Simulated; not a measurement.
Fe, configuration [Ar] 3d4 4s2 4f2 (not the ground configuration).

All-electron calculation, scalar-relativistic Kohn-Sham, BLYP, spin-polarised, spherical densities, finite nucleus; open shells are filled with parallel spins first; Fermi nuclear charge, rms radius 3.7377 fm. Program: a radial shooting solver on a logarithmic mesh with Libxc functionals.

Energy parts (eV):
part                      energy
total                 -34599.441
kinetic                35017.919
electron-nucleus      -82097.334
Hartree                13978.467
exchange-correlation   -1498.493

Orbitals (lengths in bohr, moments of r in powers of bohr; <r^-3> diverges for s and p1/2; r(max) is where P^2 peaks):
orbital  occ.  eigenvalue (eV)   r(max)     <r^2>    <r^-3>
1s up       1        -7029.236  0.03827  0.004596         -
1s down     1        -7029.233  0.03827  0.004596         -
2s up       1        -850.4760   0.2225   0.08432         -
2s down     1        -848.2058   0.2223   0.08401         -
2p up       3        -729.0351   0.1799   0.06835     479.9
2p down     3        -727.3019   0.1797   0.06802     481.7
3s up       1        -123.0243   0.6952    0.7289         -
3s down     1        -118.0063   0.6965    0.7378         -
3p up       3         -88.6344   0.7042    0.8105     63.79
3p down     3         -83.7633   0.7064    0.8269     62.46
3d up       4         -34.4544   0.6757     1.103     6.196
4s up       1         -18.9839    2.002     5.874         -
4s down     1         -18.0748    2.056     6.222         -
4f up       2          -0.5153    8.895     121.7  0.002438

The highest occupied level is 4f up at -0.515 eV. The electron density at the nucleus is 1.524e+04 e/bohr^3 (large components only). Spin moment in Bohr magnetons: 6.

Empty levels of this run are not shown, since the potential may be unsettled where no density lies.

Timing: the calculation behind this took 0.32 s (wall time) on one thread (processor not recorded).
